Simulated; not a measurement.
Species: Cm58+. Configuration: [Kr] 4d2. Method: scalar-relativistic Kohn-Sham, PBE, spin-polarised, spherical densities, finite nucleus; open shells are filled with parallel spins first (spin-orbit coupling, left out, can overturn this in heavy ions); Fermi nuclear charge, rms radius 5.8153 fm; computed with a radial shooting solver on a logarithmic mesh with Libxc functionals. Some entries of the table are withheld. Estimate them.

| orbital | occ. | eigenvalue (hartree) | <1/r> (bohr^-1) | r(max) (bohr) |
|---|---|---|---|---|
| 1s up | 1 | -4851.007 | 132.6 | 0.007511 |
| 1s down | 1 | -4851.005 | 132.6 | 0.007511 |
| 2s up | 1 | -1020.215 | 31.31 | 0.04518 |
| 2s down | 1 | -1020.092 | 31.32 | 0.04518 |
| 2p up | 3 | -856.9572 | 25.53 | 0.03907 |
| 2p down | 3 | -856.8498 | 25.53 | 0.03907 |
| 3s up | 1 | -346.8590 | 11.65 | 0.1275 |
| 3s down | 1 | -346.7951 | 11.65 | 0.1275 |
| 3p up | 3 | -301.5511 | 10.05 | 0.1309 |
| 3p down | 3 | -301.4791 | 10.05 | 0.1309 |
| 3d up | 5 | -265.9495 | 9.271 | 0.1069 |
| 3d down | 5 | -265.8420 | 9.271 | 0.1069 |
| 4s up | 1 | -163.2891 | 5.597 | 0.2709 |
| 4s down | 1 | -162.9557 | 5.597 | 0.2708 |
| 4p up | 3 | (1) | 4.994 | 0.2861 |
| 4p down | 3 | (2) | 4.992 | 0.2860 |
| 4d up | 2 | -132.4832 | 4.641 | 0.2806 |
| 4d down | 0 | -132.1553 | 4.640 | 0.2805 |
| 5s up | 0 | -94.36257 | 3.237 | 0.4825 |
| 5s down | 0 | -94.21215 | 3.234 | 0.4829 |
| 5p up | 0 | -86.72931 | (3) | 0.5106 |
| 5p down | 0 | -86.58829 | (4) | 0.5109 |

Answer. 
(1) 4p up eigenvalue (hartree): -146.6497
(2) 4p down eigenvalue (hartree): -146.3221
(3) 5p up <1/r> (bohr^-1): 2.958
(4) 5p down <1/r> (bohr^-1): 2.956

Cost: the calculation behind this needed 0.21 s on one thread (processor not recorded).
